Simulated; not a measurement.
Results of a calculation; reference values are marked as such.
All-electron atom: Tl50+ in [Ar] 3d10 4s1 4p2 (not the ground configuration). Code: a radial shooting solver on a logarithmic mesh with Libxc functionals. Model: Dirac Kohn-Sham, Wu-Cohen GGA, spin-unpolarised, spherical densities, point nucleus; open shells fill j = l - 1/2 first.

Radial electron density D(r) = 4 pi r^2 rho(r):

```
   r/bohr * D(r) (the largest magnitude, 148, reaches the edge; | marks zero)
 0.000891 |   *
 0.001133 |    *
 0.001429 |      *
 0.001816 |         *
 0.002309 |             *
 0.002935 |                  *
 0.003731 |                       *
 0.004705 |                             *
 0.005981 |                                   *
 0.007604 |                                        *
 0.009666 |                                           *
  0.01229 |                                           *
   0.0155 |                                         *
   0.0197 |                                      *
  0.02504 |                                      *
  0.03184 |                                            *
  0.04047 |                                                   *
  0.05104 |                                                      *
  0.06489 |                                                 *
  0.08249 |                                         *
   0.1049 |                                         *
   0.1333 |                                               *
   0.1695 |                                          *
   0.2137 |                          *
   0.2717 |            *
   0.3454 |      *
   0.4391 |  *
   0.5582 |*
   0.7039 *
   0.8948 *
```

D(r) has 3 maxima, at r = 0.0110, 0.0498, 0.140 bohr, and minima at 0.0219, 0.0930 bohr, inside which lie 2.05, 11.13 electrons.

Run time: the run behind this took 0.15 s of wall time on one thread (processor not recorded).
